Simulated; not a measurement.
Task: Charge is removed step by step from the 4s1/2 level of the bromine ion Br+, starting from [Ar] 3d10 4s2 4p4. Method: Dirac Kohn-Sham, BLYP, spin-unpolarised, spherical densities, finite nucleus; open shells fill j = l - 1/2 first; Fermi nuclear charge, rms radius 4.1629 fm; computed with a radial shooting solver on a logarithmic mesh with Libxc functionals. At the starting occupation the eigenvalue is -30.206 eV. Estimate the energy to remove one whole electron from this level, the eigenvalue at the end, and how far E(n) bends from a straight line.

Result: Delta-SCF 36.261 eV; final eigenvalue -42.483 eV; the deviation from the straight line is -1.535 eV at 0.5 electron removed, the largest on the grid computed. Slater's transition state (half an electron removed) gives 36.219 eV. Integrating minus the eigenvalue over the occupation (Janak's theorem) gives 36.261 eV. The mean slope of the eigenvalue, de/dn, is 12.3 eV per electron.

Timing: 9 timed runs behind this took 0.16 to 0.18 s of wall time each (median 0.17 s), on one thread (processor not recorded).
